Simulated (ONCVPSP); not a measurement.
Pseudopotential generation for tin (Sn): ONCV, PBE, scalar-relativistic.

ONCVPSP 4.0.1 was run on this input:

```
# ATOM AND REFERENCE CONFIGURATION
# atsym  z   nc   nv     iexc    psfile
  Sn 50.00    8    3        4      upf
#
#   n    l    f
    1    0    2.00
    2    0    2.00
    2    1    6.00
    3    0    2.00
    3    1    6.00
    3    2   10.00
    4    0    2.00
    4    1    6.00
    4    2   10.00
    5    0    2.00
    5    1    2.00
#
# PSEUDOPOTENTIAL AND OPTIMIZATION
# lmax
    2
#
#   l,   rc,      ep,       ncon, nbas, qcut
    0    1.55    0.00    3    6    5.50
    1    1.95    0.00    4    8    3.50
    2    1.50    0.00    3    8   12.40
#
# LOCAL POTENTIAL
# lloc, lpopt,  rc(5),   dvloc0
    2    5    1.50    0.00
#
# VANDERBILT-KLEINMAN-BYLANDER PROJECTORs
# l, nproj, debl
    0    1    0.80
    1    2    2.90
    2    0    1.70
#
# MODEL CORE CHARGE
# icmod, fcfact, rcfact
    0    0.00    0.00
#
# LOG DERIVATIVE ANALYSIS
# epsh1, epsh2, depsh
   -2.00    5.00    0.02
#
# OUTPUT GRID
# rlmax, drl
    6.00    0.01
#
# TEST CONFIGURATIONS
# ncnf
    4
# nvcnf
#   n    l    f
    3
    4    2   10.00
    5    0    2.00
    5    1    1.00
#
    3
    4    2   10.00
    5    0    2.00
    5    1    0.00
#
    3
    4    2   10.00
    5    0    1.00
    5    1    0.00
#
    3
    4    2    9.00
    5    0    2.00
    5    1    3.00
#
```

Command:

```bash
oncvpsp.x < Sn.dat > Sn.out
```

The program printed (shortened: citation, most of the input echo, consistency checks and plot data are left out):

```
ONCVPSP  (Optimized Norm-Conservinng Vanderbilt PSeudopotential)
scalar-relativistic version 4.0.1

#   n    l    f        energy (Ha)
    1    0    2.00    -1.0662547E+03
    2    0    2.00    -1.6096598E+02
    2    1    6.00    -1.4449653E+02
    3    0    2.00    -3.1062333E+01
    3    1    6.00    -2.5680795E+01
    3    2   10.00    -1.7397997E+01
    4    0    2.00    -4.9218508E+00
    4    1    6.00    -3.2964217E+00
    4    2   10.00    -9.4956597E-01
    5    0    2.00    -3.8767815E-01
    5    1    2.00    -1.3576403E-01

Reference configufation results
  iterations    25
  all-electron total energy (Ha)   -6.17720227D+03

Begin loop to  construct optimized pseudo wave functions
and semi-local pseudopoentials for all angular momenta

Calculating optimized projector #   1

 for l=   0

    Fraction of norm inside rc  0.134861
    Optimizing pswf for qcut=   5.51 a_B^-1,  ecut=  15.17 Ha
    Residual kinetic energy error=  2.58D-04 Ha
 ERROR pspot:  first pseudo wave function has node,          program will stop
 ERROR pspot: try changing psp parameters for this l
```

The run stopped because the optimised pseudo-wave of the first projector has a node, so the radial equation cannot be inverted for a potential.

The run took about 0.22 s on one core of a shared server CPU.
